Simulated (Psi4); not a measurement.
C4H10O, charge +1, doublet, geometry from GFN2-xTB (a state made from the parent by changing its charge; the spin is typed, not shown lowest). Base run: MP2/cc-pVDZ (Psi4).

The Psi4 input:
```
memory 2 GB

molecule {
1 2
C    -0.13363712   -1.41754127   -0.60526371
C    -0.06511180   -0.06443955    0.04586154
C    -0.37259502    1.10974039   -0.96077782
C     1.40168588    0.33293502    0.46677163
O    -0.86078172    0.11297310    1.13132801
H     0.52990098   -1.47886882   -1.46333734
H     0.14109790   -2.20764778    0.09730148
H    -1.14863080   -1.64298624   -0.94038737
H    -0.32347489    2.07647378   -0.46697599
H     0.31594196    1.08007608   -1.79774213
H    -1.39924527    0.94557658   -1.29209326
H     2.05964109    0.31665984   -0.39479814
H     1.70328719   -0.41275618    1.20413973
H     1.42560446    1.31070200    0.94029682
H    -1.39992054   -0.65518153    1.38342231
}

set {
  basis cc-pvdz
  reference uhf
}

energy('mp2')
print_variables()
```

Variants of this job, named by their change:

| change | ΔE vs base (mEh) | MP2 correlation (Eh) | basis functions | core-seconds (rough) | outcome |
|---|---|---|---|---|---|
| base | 0.000 | -0.76092 | 120 | 7 | converged |
| method = ccsd | - | - | 120 | - | cut at the time limit |
| method = mp2.5 | [?] | -0.76092 | 120 | 20 | converged |
| method = ccsd(t) | - | - | 120 | - | cut at the time limit |
| method = mp3 | -52.282 | -0.76092 | 120 | 20 | converged |
| scf_type = pk; mp2_type = conv | -0.400 | -0.76117 | 120 | 50 | converged |
| cc_type = df | 0.000 | -0.76092 | 120 | 5 | converged |
| method = scs-mp2 | 6.280 | -0.76117 | 120 | 30 | converged |
| method = omp2 | [?] | -0.76092 | 120 | 200 | converged |
| puream = on | 0.000 | -0.76092 | 120 | 5 | converged |

Question: Fill in the missing entries.

Answer: 
- method = mp2.5, ΔE vs base (mEh): -26.141
- method = omp2, ΔE vs base (mEh): -17.530

Open shells are given as the SCF converged; they aren't shown to be the lowest states, and a large step between rows can be another state.
